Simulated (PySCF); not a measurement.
## Shifts of the heteroatoms

Geometry:
```csv
atom,x (Å),y (Å),z (Å)
N1,0.080,0.450,2.794
C2,0.047,0.268,1.661
C3,0.008,0.043,0.263
Si4,-0.937,1.521,-0.513
Si5,1.825,-0.041,-0.342
Si6,-0.914,-1.617,-0.010
H7,-0.988,1.302,-1.960
H8,-2.290,1.576,0.039
H9,-0.226,2.763,-0.213
H10,1.801,-0.274,-1.787
H11,2.495,1.225,-0.043
H12,2.513,-1.138,0.338
H13,-0.965,-1.862,-1.452
H14,-0.186,-2.692,0.663
H15,-2.266,-1.517,0.537
```

One averaged value for each set of equivalent atoms, one computed conformer, no solvent, non-relativistic. Geometry from GFN2-xTB; shielding tensors at PBE0/pcSseg-1 (GIAO); PySCF 2.14.

(1) What are the 29Si shifts?

(2) Predict the 15N NMR data.

Answers

(1) 
```csv
atoms,environment,σ (ppm),δ (ppm)
Si4/Si5/Si6,"silicon bonded to C, 3 H",407.8,-55.2
```

Shieldings were converted by a linear fit to measured shifts: 29Si (scatter 8.9 ppm rms, 25.8 ppm with the 6 outliers that the fit left out vs TMS, solution or neat liquid). A few per cent of atoms miss by over 2 rms, more outside the fitted compound classes.

On a 300 MHz spectrometer 29Si resonates near 59.6 MHz, so 1 ppm is 59.6 Hz.

(2) 
```csv
atoms,environment,σ (ppm),δ (ppm)
N1,nitrile nitrogen,-21.4,-128.3
```

Shieldings were converted by a linear fit to measured shifts: 15N: δ = -148.07 − 0.921σ (rms 6.3 ppm, 71 shifts vs CH3NO2, solution or neat liquid). A few per cent of atoms miss by over 2 rms, more outside the fitted compound classes.

On a 300 MHz spectrometer 15N resonates near 30.4 MHz, so 1 ppm is 30.4 Hz.

Cost: the PBE0/pcSseg-1 NMR shielding run behind this (15 atoms in its input) took 26 s of wall time on one thread of Arm Neoverse V2, with a peak memory of 0.72 GiB. The host was shared with other jobs, which can slow a run.
